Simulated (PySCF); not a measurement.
Spectra and structures to be paired. Method: TDDFT B3LYP/def2-SVPD, vertical, gas phase, core orbitals frozen in the response in PySCF. Geometries: PBE0-D3(BJ)/def2-SVP; one conformer of each isolated species. Triplets are in the Tamm–Dancoff approximation. Ions are computed without counter-ions or solvent.

A. `N#CCCC1=CC=CC=C1`
B. `[O+]#[C-]->[Al]([F])([F])[F]`
C. `Cn1ccc2ccccc21`
D. `CCC1=C[C+]1F`
E. `BP[SiH2]P`

Lowest singlet levels (six at most, fewer where fewer were computed) with oscillator strengths:

1. 6.64 eV (f 0.002); 6.66 eV (f 0.002); 7.07 eV (f 0.001 summed over 2 states); 7.10 eV (f 0.001); 7.14 eV (f 0.028 summed over 2 states); 7.27 eV (f 0.000); T1 6.36 eV
2. 6.20 eV (f 0.031); 6.24 eV (f 0.001); 6.53 eV (f 0.001); 7.05 eV (f 0.000); 7.12 eV (f 0.036); 7.27 eV (f 0.000)
3. 5.31 eV (f 0.000); 5.93 eV (f 0.032); 6.38 eV (f 0.033); 6.53 eV (f 0.015); 6.72 eV (f 0.207); 6.76 eV (f 0.550); T1 4.11 eV
4. 4.58 eV (f 0.076); 4.83 eV (f 0.029); 5.27 eV (f 0.014); 5.79 eV (f 0.000); 5.90 eV (f 0.413); 5.95 eV (f 0.000); T1 3.40 eV
5. 4.67 eV (f 0.080); 4.80 eV (f 0.001); 5.59 eV (f 0.043); 5.83 eV (f 0.007); 6.07 eV (f 0.002); 6.13 eV (f 0.004); T1 3.37 eV

Task: Which spectrum belongs to which structure?

Result: 1 = B, 2 = D, 3 = A, 4 = C, 5 = E.
- A: S1 at 5.31 eV, HOMO→LUMO+1 (44%), HOMO-1→LUMO (40%), HOMO→LUMO (8%); Löwdin shares by element: HOMO carbon 68% or more (atoms not listed hold the other 32%); LUMO carbon 66% or more (atoms not listed hold the other 34%); HOMO -7.11 and LUMO -0.71 eV.
- B: S1 at 6.64 eV, HOMO→LUMO (99%); Löwdin shares by element: HOMO fluorine 100%; LUMO (one of a set within 0.03 eV) carbon 56%, oxygen 35%, aluminium 4%; HOMO -10.94 and LUMO -3.34 eV.
- C: S1 at 4.58 eV, HOMO→LUMO (87%); Löwdin shares by element: HOMO carbon 44% or more, nitrogen 14% (atoms not listed hold the other 42%); LUMO carbon 61% or more (atoms not listed hold the other 39%); HOMO -5.67 and LUMO -0.58 eV.
- D: S1 at 6.20 eV, HOMO→LUMO (98%); Löwdin shares by element: HOMO carbon 51% or more, hydrogen 27% or more (atoms not listed hold the other 22%); LUMO carbon 84% or more, hydrogen 6% or more; HOMO -14.52 and LUMO -7.51 eV.
- E: S1 at 4.67 eV, HOMO→LUMO (92%); Löwdin shares by element: HOMO phosphorus 58% or more, boron 18%, silicon 10%, hydrogen 6% or more; LUMO boron 47%, phosphorus 23% or more, hydrogen 16% or more; HOMO -7.16 and LUMO -1.96 eV.
C and E have S1 within 0.09 eV of each other; their strongest listed levels stand at 5.90 eV (f 0.413) and 4.67 eV (f 0.080).

Run times: 5 timed runs behind this (TDDFT B3LYP/def2-SVPD; inputs of 6 to 19 atoms) took 14 s to 6.4 min of wall time each (median 52 s), on one thread (processor not recorded).
